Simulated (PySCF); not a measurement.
Delta-SCF ions had no search for a lower state. Excitations are Tamm–Dancoff values on a coarser integration grid. The basis has no diffuse functions, so Rydberg states are missing or too high.

Cartesian coordinates (Å):
```xyz
22

C      3.5629    -0.1422     0.0252
C      2.9076     1.0872     0.1383
C      1.5131     1.1422     0.1501
C      0.7415    -0.0296     0.0481
C     -0.7415     0.0296     0.0602
C     -1.4286     1.0819    -0.5717
C     -2.8230     1.1384    -0.5602
C     -3.5629     0.1422     0.0831
C     -2.8944    -0.9102     0.7150
C     -1.5000    -0.9650     0.7039
C      1.4155    -1.2591    -0.0656
C      2.8099    -1.3154    -0.0764
H      4.6546    -0.1858     0.0164
H      3.4862     2.0100     0.2270
H      1.0123     2.1061     0.2638
H     -0.8620     1.8526    -1.0987
H     -3.3354     1.9613    -1.0649
H     -4.6546     0.1858     0.0920
H     -3.4625    -1.6899     1.2285
H     -0.9881    -1.7788     1.2220
H      0.8377    -2.1799    -0.1704
H      3.3116    -2.2814    -0.1739
```
Charge 0, spin multiplicity 1.

Q: Predict the LUMO, HOMO, vertical ionisation energy (Delta-SCF), T1 excitation (TDA) and HOMO–LUMO gap from TPSSh-D3(BJ)/def2-TZVP // B3LYP-D3(BJ)/def2-SVP in PySCF.

A: 
```json
{
 "LUMO": "-1.34 eV",
 "HOMO": "-6.00 eV",
 "vertical ionisation energy (Delta-SCF)": "7.91 eV",
 "T1 excitation (TDA)": "3.49 eV",
 "HOMO–LUMO gap": "4.66 eV"
}
```
